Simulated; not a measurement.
Reactions of GaH6NSi (`N[SiH2][GaH2]`).

Isolated molecules relaxed with PBE0-D4/def2-TZVP; ΔE leaves out vibrations. CBS: MP2 limit from def2 TZ/QZ plus the TZ coupled-cluster correction, frozen cores. This one scheme is used for every species. Functionals use def2-TZVPP. Elements past krypton have def2 core potentials. For Ga, Ge, I, Sn outer-core shells are correlated without core-valence functions, which leaves a few kJ/mol of doubt a bond. Scalar relativity is left out up to krypton. One conformer a species, not always the lowest.

```csv
reaction,r2SCAN-D4 (eV),MP2/CBS(def2) (eV),ωB97M-V (eV)
`N[SiH2][GaH2]` + `C[SiH](N)[CH2][AlH2]` → `[AlH2][CH2][GaH2]` + `C[SiH](N)[SiH2]N`,0.20,0.16,0.25
`N[SiH2][GaH2]` + `C[CH2][GeH2][SiH3]` → `[SiH3][GeH2][GaH2]` + `CC[SiH2]N`,-0.55,-0.55,-0.55
`N[SiH2][GaH2]` + HI → `[GaH2][I]` + `N[SiH3]`,-1.38,-1.52,-1.39
`N[SiH2][GaH2]` + `[OH][SnH3]` → `N[SiH2][O][SnH3]` + `[GaH3]`,-1.23,-1.32,-1.30
`N[SiH2][GaH2]` + `COCN=C=N` → `N=C=N[SiH2][GaH2]` + `COCN`,-0.36,-0.37,-0.35
`N[SiH2][GaH2]` + H₂ → `[SiH3][GaH2]` + NH₃,0.16,0.24,0.16
`N[SiH2][GaH2]` + `BNC` → `CN[SiH2][GaH2]` + `BN`,0.08,0.08,0.07
`N[SiH2][GaH2]` + `CC1CO1` → `C[SiH2][GaH2]` + `NC1CO1`,0.50,0.60,0.54
`N[SiH2][GaH2]` + `CS[SiH](N)F` → `N[SiH2]S[SiH](N)F` + `[CH3][GaH2]`,-1.21,-1.33,-1.22
`N[SiH2][GaH2]` + `C[O][GaH][OH]` → `[OH][GaH][GaH2]` + `CO[SiH2]N`,-0.82,-0.87,-0.90
```

Q: Give the CCSD(T)/CBS values in the same order. (Best estimate.)

A: the program gave: 0.17, -0.52, -1.40, -1.26, -0.35, 0.15, 0.08, 0.57, -1.21, -0.86 eV.

Largest T1 diagnostic: 0.015, for `N=C=N[SiH2][GaH2]`.

Wall-clock times of runs on species here (2 to 15 atoms): PBE0-D4/def2-TZVPP single point (31 runs), 0.05 to 6.5 s each on 2 to 4 threads, plus one NVIDIA H100 GPU for 3 of the runs; PBE0-D4/def2-TZVP vibrational analysis (23 runs), 0.15 s to 5 min each on 2 to 4 threads, plus one NVIDIA H100 GPU for 4 of the runs. They ran on various AMD EPYC, Arm Neoverse and Intel Xeon processors (where recorded). Some hosts and some GPUs were shared with other jobs. The program was a development build.
